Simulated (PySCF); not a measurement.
# CaAt: frontier orbitals

BHandHLYP at R = 2.922 Å; PySCF, scalar-relativistic core potentials, basis sets Ca def2-SVP, At def2-SVP with ECP60. State: ²Σ⁺ (doublet), unpaired electrons σ ↑. Only the outer orbitals are listed, counted within each symmetry, core potentials removing the inner ones.

```tsv
spin	orbital	occ.	ε (eV)	on Ca (%)	main shells (%)
α	4π	1	-33.22	100	100 Ca p
α	4π	1	-33.22	100	100 Ca p
α	8σ	1	-33.20	100	100 Ca p
α	9σ	1	-21.31	2	98 At s
α	10σ	1	-8.26	16	83 At p, 11 Ca s
α	5π	1	-7.30	6	94 At p
α	5π	1	-7.30	6	94 At p
α	11σ	1	-5.00	95	77 Ca s, 15 Ca p
α	6π	0	-0.19	100	62 Ca p, 38 Ca d
α	6π	0	-0.19	100	62 Ca p, 38 Ca d
α	12σ	0	-0.04	98	70 Ca d, 27 Ca p
β	4π	1	-33.16	100	100 Ca p
β	4π	1	-33.16	100	100 Ca p
β	8σ	1	-33.04	100	100 Ca p
β	9σ	1	-21.24	2	97 At s
β	10σ	1	-8.10	16	84 At p, 9 Ca s
β	5π	1	-7.28	6	94 At p
β	5π	1	-7.28	6	94 At p
β	11σ	0	-1.97	97	87 Ca s
β	12σ	0	0.35	98	71 Ca d, 27 Ca p
β	2δ	0	0.40	100	100 Ca d
```

Which are the highest filled and the lowest empty level, where do they sit, and how wide is the gap?

Highest filled α 11σ at -5.00 eV (in %: 77 Ca s, 15 Ca p); lowest empty β 11σ at -1.97 eV (in %: 87 Ca s); the gap at BHandHLYP is 3.03 eV.

* bond order (Mayer): 0.97
* ⟨S²⟩: 0.751
* charge on Ca (Mulliken, basis-dependent): 0.45
* charge on Ca (Löwdin, basis-dependent): 0.14
* dipole moment (positive dipole means Ca(−)At(+)): -4.97 D

Spin–orbit coupling is left out, which matters for elements this heavy, above all for dissociation energies. The state is the lowest determinant that a PBE0 search found; another state may lie lower at other levels.
